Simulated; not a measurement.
Results of a calculation; reference values are marked as such.
I5+, 48 electrons, occupied as [Kr] 4d10 5s2.

Level of theory: Dirac Kohn-Sham, LDA (Slater exchange, VWN5 correlation), spin-unpolarised, spherical densities, finite nucleus; Fermi nuclear charge, rms radius 4.75 fm (a radial shooting solver on a logarithmic mesh with Libxc functionals).

Energy parts (hartree):
| part | energy |
|---|---|
| total | -7107.45766 |
| kinetic | 7531.41823 |
| electron-nucleus | -17174.07731 |
| Hartree | 2709.12731 |
| exchange-correlation | -173.92590 |

Orbitals (lengths in bohr, moments of r in powers of bohr; r(max) is where P^2 peaks):
orbital	occ.	eigenvalue (hartree)	r(max)	<r>	<r^2>	small-component weight
1s1/2	2	-1212.074	0.01755	0.02725	0.001006	3.80e-02
2s1/2	2	-189.1081	0.09935	0.1168	0.01616	8.13e-03
2p1/2	2	-177.6683	0.07614	0.09850	0.01194	8.17e-03
2p3/2	4	-166.7039	0.08094	0.1042	0.01322	7.76e-03
3s1/2	2	-39.89911	0.2862	0.3142	0.1130	2.41e-03
3p1/2	2	-35.15793	0.2724	0.3043	0.1076	2.35e-03
3p3/2	4	-33.09493	0.2832	0.3159	0.1158	2.24e-03
3d3/2	4	-24.70493	0.2297	0.2866	0.09731	2.12e-03
3d5/2	6	-24.27056	0.2328	0.2902	0.09967	2.09e-03
4s1/2	2	-8.77847	0.6801	0.7388	0.6171	6.96e-04
4p1/2	2	-7.11904	0.6975	0.7705	0.6768	6.34e-04
4p3/2	4	-6.71102	0.7220	0.7987	0.7269	5.98e-04
4d3/2	4	-4.03032	0.7709	0.9026	0.9495	4.60e-04
4d5/2	6	-3.96549	0.7795	0.9132	0.9718	4.50e-04
4f5/2	0	-1.29834	1.189	1.637	3.320	1.52e-04
4f7/2	0	-1.29524	1.199	1.644	3.347	1.50e-04
5s1/2	2	-2.55645	1.604	1.737	3.366	1.59e-04
5p1/2	0	-2.10430	1.754	1.912	4.086	1.34e-04
5p3/2	0	-2.03672	1.811	1.968	4.326	1.28e-04
5d3/2	0	-1.37971	2.252	2.452	6.750	9.02e-05
5d5/2	0	-1.36996	2.270	2.469	6.846	8.95e-05
6s1/2	0	-1.17467	3.298	3.355	12.53	6.18e-05

The highest occupied level is 5s1/2 at -69.565 eV. The electron density at the nucleus is 2.481e+05 e/bohr^3. Summed over all electrons, <r^2> = 23.86 bohr^2, which gives a Langevin (diamagnetic) susceptibility term of -18.9 x 10^-6 cm^3/mol.

The run behind this needed 0.18 s of wall time on one thread of Arm Neoverse N1. The host was shared with other jobs, which can slow a run.
